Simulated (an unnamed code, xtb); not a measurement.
Ranking isomers of C3H4B

13 gas-phase structures of C3H4B, found in a search over its isomers (lower ones may exist). Each was relaxed with GFN2-xTB:

A. `C#C[B]C`, a doublet
B. `[BH]C#CC`, a doublet
C. `[BH]C1=CC1`, a doublet
D. a doublet given by its coordinates
E. `[CH2]B=C=C`, a doublet
F. `[B]1C=CC1`, a doublet
G. `[CH2]C1=CB1`, a doublet
H. `B=C=C[CH2]`, a doublet
I. `C#CB[CH2]`, a doublet
J. `B1[CH]C=C1`, a doublet
K. `BC=C=[CH]`, a doublet
L. `CC1=[C]B1`, a doublet
M. a doublet given by its coordinates

D (Å):

```yaml
atoms:
  - { symbol: C, position_ang: [-1.8264, -0.6131, -0.0843] }
  - { symbol: C, position_ang: [-0.8173, -0.1452, -0.6375] }
  - { symbol: C, position_ang: [-2.9161, -1.1173, 0.5019] }
  - { symbol: B, position_ang: [0.3798, 0.4119, -1.2887] }
  - { symbol: H, position_ang: [0.3911, 0.5681, -2.4503] }
  - { symbol: H, position_ang: [1.3165, 0.6966, -0.6440] }
  - { symbol: H, position_ang: [-3.5027, -1.8814, 0.0205] }
  - { symbol: H, position_ang: [-3.2351, -0.7759, 1.4722] }
```

Close contacts (Å): C1–C2 1.24, C1–C3 1.34, C2–B4 1.47, C3–H7 1.08, C3–H8 1.08, B4–H5 1.17, B4–H6 1.17.

M (Å):

```xyz
8

C    -0.5582   -1.1600    1.7113
C    -0.4796    0.0978    2.1396
C     0.0310   -0.1882    0.8164
B     0.6625    0.2062   -0.4616
H    -0.6678    0.8011    2.9152
H    -0.8492   -2.1648    1.9029
H     0.9722    1.3250   -0.6341
H     0.8452   -0.6041   -1.2906
```

Close contacts (Å): C1–C2 1.33, C1–C3 1.45, C2–C3 1.45, C3–B4 1.48, C1–H6 1.06, C2–H5 1.06, B4–H7 1.17, B4–H8 1.17.

Q: Which do you expect lowest at r2SCAN-D4/def2-SVP, and how would the others follow?

A: Calculated order at r2SCAN-D4/def2-SVP: J (0.000), G (0.111), D (0.262), F (0.411), I (0.458), L (0.482), E (0.502), A (0.515), K (0.652), H (0.742), B (0.753), M (1.047), C (1.525) eV. Less than 1 kcal/mol parts I and L; L and E; E and A; H and B, so the order within those pairs means little.

Energies above the lowest of each column, in eV; the last columns are at B3LYP-D3(BJ)/def2-SVP geometries and were run for some of them only (a dash: not run or not comparable):

```
structure  GFN2-xTB  HF/STO-3G  r2SCAN-D4/def2-SVP  B3LYP-D3(BJ)/def2-SVP  CCSD(T)/def2-SVP
        J     0.461      0.000               0.000                  0.018             0.000
        G     0.431      0.483               0.111                  0.000             0.081
        D     0.000      0.376               0.262                  0.102             0.286
        F     1.086      1.254               0.411                  0.563                 –
        I     0.818      0.566               0.458                      –                 –
        L     1.098      0.820               0.482                      –                 –
        E     0.974      1.431               0.502                      –                 –
        A     1.050      1.088               0.515                      –                 –
        K     0.225      0.672               0.652                      –                 –
        H     0.591      1.497               0.742                      –                 –
        B     0.570      1.421               0.753                      –                 –
        M     0.888      1.881               1.047                      –                 –
        C     1.149      2.394               1.525                      –                 –
```

CCSD(T)/def2-SVP puts J lowest of those it was run on; GFN2-xTB picks D, B3LYP-D3(BJ)/def2-SVP picks G. Some further structures that were screened fall inside this span and aren't listed. Flexible structures stand in one conformer each, not always the lowest. Frequencies (B3LYP-D3(BJ)/def2-SVP) were run for D, G, J alone. Open shells are spin-unrestricted, some with notable spin contamination.

Over these structures GFN2-xTB departs from r2SCAN-D4/def2-SVP by 0.373 eV on average once a common shift is removed. The r2SCAN-D4/def2-SVP energy: about 3.6 s on a shared host. (unnamed code, xtb 6.7.1.)

Hardware for the timed runs behind this: one thread of Intel Xeon Platinum 8175M (Skylake/Cascade Lake). The machines were shared, and the unnamed code was a development build.
